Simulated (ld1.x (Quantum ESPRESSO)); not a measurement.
**Building the TM potential for thorium (Th) (PBE, scalar-relativistic).**

Th (Z = 90), norm-conserving Troullier–Martins (Kleinman–Bylander form), made with ld1.x (Quantum ESPRESSO) 7.5 (PBE, scalar-relativistic). Core [Xe] 4f14 5d10, reference 5f0 6s2 6p6 6d2 7s1.75 7p0.25. Waves: 6p (bound): rc 2.15 bohr; 6d (bound): rc 2.60 bohr; 5f (bound, empty): rc 1.15 bohr; 6s (bound): rc 0.65 bohr. Local part: the s channel. Core correction: a·sin(br)/r model core inside 0.55 bohr.

Occupied shells without a wave of their own: 7p, 7s. They enter only through the test configuration that unscreens the potential, and ld1.x also counts them in the model core charge.

Problem. Does the generator finish with these settings?

Solution. No. ld1.x (Quantum ESPRESSO) 7.5 stopped with "run_pseudo: Errors in PS-KS equation": the pseudo-atom solver did not find the valence states with the expected number of nodes, which is the usual sign of a ghost state. The 6s radius of 0.65 bohr lies inside the outermost node of the all-electron wave at 0.81 bohr. Before that it printed "Warning: n=1, l=0 expected 0 nodes, found 1".

The calculation behind this lasted 1.4 s of wall time on one thread (processor not recorded).
